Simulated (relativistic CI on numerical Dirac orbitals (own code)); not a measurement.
Method of calculation: Dirac-Coulomb-Breit CI, separate exchange-only KLI orbitals for each configuration, model QED (radiative potential, 1s self-energy scaled to tabulated hydrogen-like ionisation energies), unscaled Slater integrals (own radial code, finite nucleus).

The strongest absorption lines from the ground level of an ion, among the configurations computed and to levels below about 829 eV (vacuum wavelength in nm, gf): 1.8117 (0.045), 1.8358 (0.0022), 1.8458 (0.00018), 1.8553 (0.68), 1.8566 (0.016), 1.8736 (0.012), 1.8809 (0.063), 1.9068 (0.00034).

Problem. Which ion is it?
A. Db45+
B. Md43+
C. Mt49+
D. Md41+

Solution. D. Md41+ has 60 electrons and the ground level 4d10.4f14 1S_0; the strongest line goes to 4d10.4f13.5d 1P°_1. The pattern of lines fixes the number of electrons, and along that sequence the line energies rise steadily with the charge (about as its square where n changes within one kind of shell, about linearly where n is kept but much faster in heavy ions where fine structure, which grows about as Z⁴, sets the gap, and irregularly where shells cross), which fixes Z. Configurations outside the model, such as inner-shell arrays, can give stronger lines. At this charge energies of transitions that change n are usually good to better than 1 %, and those within a shell (Δn = 0) to a few per cent.

LS names give the leading component of a level, which can be under half, so a name can repeat, a term be missing and a line seem to break the LS rules.

The run behind this took 1.3 s of wall time on one thread (processor not recorded).
